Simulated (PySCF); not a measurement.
# [Ta(NC)4]− at several levels of theory

Computed with PySCF 2.14.0 (density fitting, no spin-orbit coupling) at the geometry relaxed with B3LYP:

```xyz
9
[Ta(NC)4]− (triplet)
Ta    0.0000    0.0000    0.0000
N     1.1865    1.1865    1.1865
C     1.8724    1.8724    1.8724
N    -1.1865   -1.1865    1.1865
C    -1.8724   -1.8724    1.8724
N     1.1865   -1.1865   -1.1865
C     1.8724   -1.8724   -1.8724
N    -1.1865    1.1865   -1.1865
C    -1.8724    1.8724   -1.8724
```

```tsv
level	basis	state	HOMO (eV)	gap (eV)	charge on Ta1 (e)	dipole about the centre of mass (D)	largest force component (eV/Å)
B3LYP	Ta def2-SVP with ECP60, N def2-SVP, C def2-SVP	triplet	-1.60	2.74	0.97	0.00	0.00
B3LYP	Ta def2-TZVP with ECP60, N def2-TZVP, C def2-TZVP	triplet	-1.74	2.70	1.02	0.00	0.55
B3LYP	Ta x2c-SVPall, N x2c-SVPall, C x2c-SVPall	triplet	-1.72	2.68	0.86	0.00	0.36
```

HOMO and gap are taken over both spins. Charges are Mulliken's, which hang on the basis. The relaxation used the grid (50, 194), these runs (75, 302) or, all-electron (x2c bases, spin-free X2C Hamiltonian), (99, 590).

**Question.** Order these levels, in the first row's basis, by the HOMO–LUMO gap they give here, smallest first.
A. BP86
B. revPBE
C. r2SCAN
D. HF

**Answer.** A (1.17 eV), B (1.29 eV), C (1.85 eV), D (9.94 eV).

**Question.** And their other results?

**Answer.** 
```csv
level,state,HOMO (eV),gap (eV),charge on Ta1 (e),dipole about the centre of mass (D),largest force component (eV/Å)
HF,triplet,-4.60,9.94,1.53,0.00,2.35
r2SCAN,triplet,-1.20,1.85,1.06,0.00,0.43
BP86,triplet,-0.99,1.17,0.87,0.00,1.02
revPBE,triplet,-0.85,1.29,0.91,0.00,1.03
```

Open shells may have lower solutions than the one found.

Timing: 7 timed runs behind this (inputs of 9 atoms) needed 2.7 to 30 s of wall time each (median 8.3 s), on 4 threads of AMD EPYC 9R45 (Zen 5). The hosts were shared with other jobs.
